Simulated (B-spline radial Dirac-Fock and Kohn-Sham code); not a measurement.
**X-ray scattering factor of Np**

System: atomic neptunium in the configuration [Rn] 5f5 7s2 (an excited configuration).

Input of the calculation (task.json; shells as n, l, electrons):

```json
{"items": [{
  "Z": 93,
  "q": 0,
  "cfg": [[1, 0, 2], [2, 0, 2], [2, 1, 6], [3, 0, 2], [3, 1, 6], [3, 2, 10], [4, 0, 2], [4, 1, 6], [4, 2, 10], [4, 3, 14], [5, 0, 2], [5, 1, 6], [5, 2, 10], [5, 3, 5], [6, 0, 2], [6, 1, 6], [7, 0, 2]],
  "A": 237,
  "rrms": 5.7436,
  "do": ["scatter"],
  "s": [0.0, 0.08, 0.09, 0.12, 0.14, 0.17, 0.22, 0.26, 0.33, 0.4, 0.49, 0.61, 0.75, 0.93, 1.14, 1.4, 1.73, 2.13, 2.62, 3.23, 3.98, 4.9, 6.04],
  "pz": [0, 0.1, 0.2, 0.3, 0.4, 0.5, 0.6, 0.8, 1.0, 1.2, 1.4, 1.6, 1.8, 2.0, 2.5, 3.0, 4.0, 5.0, 7.0, 10.0, 15.0, 20.0, 30.0, 40.0, 60.0, 100.0],
  "hv_scatter": [8047.8, 10000, 17479.3, 30000, 50000, 100000, 200000, 500000]
}]}
```

Command: `python xray_run.py task.json out`

Calculated with a radial B-spline solver, using relativistic Hartree-Fock (Dirac-Fock) wave functions, averaged over the configuration. f₀ is the Fourier transform of the spherical electron density, S the Waller-Hartree incoherent function, and s = sin θ/λ.

| s (Å⁻¹) | f₀ | S |
| --- | --- | --- |
| 0 | 93.000 | 0.000 |
| 0.08 | 89.016 | 4.479 |
| 0.09 | 88.186 | 5.193 |
| 0.12 | 85.575 | 7.271 |
| 0.14 | 83.778 | 8.620 |
| 0.17 | 81.040 | 10.568 |
| 0.22 | 76.457 | 13.571 |
| 0.26 | 72.888 | 15.821 |
| 0.33 | 67.112 | 19.575 |
| 0.4 | 62.063 | 22.998 |
| 0.49 | 56.510 | 26.873 |
| 0.61 | 50.292 | 31.515 |
| 0.75 | 44.265 | 36.452 |
| 0.93 | 38.030 | 42.066 |
| 1.14 | 32.310 | 47.520 |
| 1.4 | 26.667 | 52.696 |
| 1.73 | 21.180 | 57.850 |
| 2.13 | 16.849 | 63.145 |
| 2.62 | 13.943 | 68.616 |
| 3.23 | 11.615 | 73.771 |
| 3.98 | 9.067 | 78.011 |
| 4.9 | 6.699 | 81.474 |
| 6.04 | 5.180 | 84.420 |

f₀ starts at the number of electrons, 93, and has fallen to half at s ≈ 0.70 Å⁻¹. The sum of ⟨r²⟩ over the electrons is 105.4 bohr². It fixes the forward electron scattering factor, f_e(0) = (a₀/3)Σ⟨r²⟩ = 18.585 Å.
